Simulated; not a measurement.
Relaxation path of H6O3Si2 (intended: SMILES O[SiH2]O[SiH2]O) (positions of Si2 and O5 exchanged). Method: PBE0/def2-TZVP, restricted.

```xyz
11

O     -2.0969     0.8674     0.6966
Si     2.3004     0.5757    -1.5613
O     -0.2567    -0.4253    -1.0014
Si     1.1257     0.3512    -0.3308
O     -1.3721    -0.6368     0.2935
H     -1.5643     1.2078     1.4589
H     -0.7168    -1.2213     1.4767
H     -2.4252    -1.5665    -0.1401
H      1.7077    -0.4776     0.7378
H      0.7539     1.6668     0.2139
H      2.5442    -0.3416    -1.8439
```
Charge 0, spin multiplicity 1.

Energy above the end point at the optimiser's evaluations (trial steps that it rejected included):

(evaluation, kcal/mol): (1, 581.15); (6, 222.69); (11, 138.39); (17, 13.23); (22, 2.36); (27, 0.56); (32, 0.06); (37, 0.02); (42, 0.01); (48, 0.00); (53, 0.00); (58, 0.00)

Distances along the way (Å):

| evaluation | O5–H8 | O1–Si2 | Si2–H7 | Si2–H8 |
|---|---|---|---|---|
| 1 | 1.47 | 4.95 | 4.64 | 5.38 |
| 12 | 1.06 | 5.98 | 5.00 | 4.91 |
| 23 | 2.07 | 6.74 | 4.93 | 5.85 |
| 35 | 1.95 | 6.68 | 4.53 | 5.76 |
| 46 | 1.98 | 6.71 | 4.53 | 5.80 |
| 58 | 1.98 | 6.71 | 4.52 | 5.81 |

Outcome: it ends as a complex of H4O2Si2 + H2O (closest contact O5···H8 2.0 Å); very flat minimum (lowest mode 12 cm⁻¹; its symmetry is not resolved) (C1). Distances between the pieces and their soft modes are only loosely converged. Another start of this set ends 69.7 kcal/mol lower at this level (the intended structure, SMILES O[SiH2]O[SiH2]O; C2).
